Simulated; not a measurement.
Values are calculated unless marked as measured or tabulated.
Li2+, 1 electrons, occupied as 1s1. Code: a radial shooting solver on a logarithmic mesh with Libxc functionals. Model: scalar-relativistic Kohn-Sham, exchange-only LDA, spin-polarised, spherical densities, finite nucleus; open shells are filled with parallel spins first; Fermi nuclear charge, rms radius 2.444 fm.

Radial electron density D(r) = 4 pi r^2 rho(r):

r (bohr)  D(r) (e/bohr)
0.01804         0.03082
0.01954         0.03584
0.021           0.04103
0.02275         0.04764
0.02445         0.05446
0.02649         0.06313
0.02846         0.07205
0.03083         0.08335
0.03314         0.09493
0.0359           0.1096
0.03858          0.1245
0.04179          0.1433
0.04491          0.1624
0.04865          0.1864
0.05228          0.2106
0.05664          0.2407
0.06086          0.2710
0.06593          0.3085
0.07085          0.3458
0.07676          0.3917
0.08249          0.4370
0.08936          0.4920
0.09603          0.5459
0.104            0.6105
0.1118           0.6728
0.1211           0.7466
0.1301           0.8166
0.141            0.8978
0.1515           0.9733
0.1641            1.059
0.1764            1.136
0.1911            1.221
0.2053            1.294
0.2224            1.371
0.239             1.433
0.259             1.493
0.2783            1.536
0.3015            1.570
0.324             1.586
0.3509            1.585
0.3771            1.566
0.4086            1.526
0.4391            1.471
0.4756            1.390
0.5111            1.302
0.5537            1.189
0.595             1.076
0.6446           0.9441
0.6927           0.8222
0.7504           0.6883
0.8064           0.5730
0.8736           0.4544
0.9388           0.3590
1.017            0.2674
1.093            0.1987
1.184            0.1377
1.272           0.09537
1.378           0.06072
1.481           0.03877
1.605           0.02240
1.724           0.01301
1.868          0.006716
2.007          0.003500

D(r) has 1 maximum, at r = 0.337 bohr.

The run behind this needed 0.03 s on one thread (processor not recorded).
